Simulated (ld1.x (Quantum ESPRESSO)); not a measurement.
## PBE RRKJ dataset for cobalt, scalar-relativistic all-electron reference.

ld1.x (Quantum ESPRESSO) 7.5 input, shortened:

```
&input
   title='Co', zed=27., rel=1, dft='PBE', iswitch=3,
   config='[Ar] 3d7 4s1.5 4p0.5'
 /
 &inputp
   pseudotype=2, tm=.false., lloc=2,
   nlcc=.true., rcore=0.45
 /
3
3S  1  0   2.00   0.00  0.90  0.90  0.0
3P  2  1   6.00   0.00  0.80  0.80  0.0
3D  3  2   7.00   0.00  1.40  1.40  0.0
 &test
   configts(1)='3s2 3p6 3d7 4s1.5 4p0.5'
 /
```

Occupied shells without a wave of their own: 4p, 4s. They enter only through the test configuration that unscreens the potential, and ld1.x also counts them in the model core charge.

All-electron outer shells of the reference configuration (PBE, scalar-relativistic, ld1.x):

| shell | level (eV) | outermost node (bohr) | outermost maximum (bohr) |
| --- | --- | --- | --- |
| 2s | -899.93 | 0.08 | 0.21 |
| 2p | -770.87 | – | 0.17 |
| 3s | -103.38 | 0.31 | 0.66 |
| 3p | -66.62 | 0.28 | 0.68 |
| 3d | -9.16 | – | 0.66 |
| 4s | -6.09 | 0.96 | 2.29 |
| 4p | -1.73 | 1.05 | 3.17 |

Problem. Estimate the cutoffs (Ry, on a coarse ladder) from which the occupation-weighted sum of valence levels, in a spherical-Bessel basis at the reference potential, stays within 10 and 1 mRy of its value at 400 Ry.

Solution. 230 Ry and over 300 Ry.

Problem. Does the potential have ghost states?

Solution. No extra level below or beside the all-electron valence levels (s, p, d, f tested).

Problem. Which valence shell sets the plane-wave cutoff?

Solution. 3p: its level needs 230 Ry to come within 1 mRy, against 140 Ry for 4p.

Problem. Tests: 3s2 3p6 3d7 4s2 4p0; 3s2 3p6 3d7 4s1 4p0; 3s2 3p6 3d7 4s0 4p0; 3s2 3p5 3d7 4s2 4p0; 3s2 3p6 3d8 4s1 4p0; 3s2 3p6 3d7 4s1.5 4p0; 3s2 3p6 3d7 4s1 4p1. Which has the largest error in its energy relative to the reference configuration, and how large is it?

Solution. 3s2 3p6 3d7 4s0 4p0, with +318 meV (all-electron minus pseudo) on +23.68 eV.

ld1.x takes every shell without a wave as core, so the model core holds the 4p, 4s electrons as well and exchange and correlation see them twice. This cancels in the reference configuration, but the file is broken for other ones, and its errors say nothing about a proper core correction.

Timing: the calculation behind this took 1.2 s of wall time on one thread (processor not recorded).
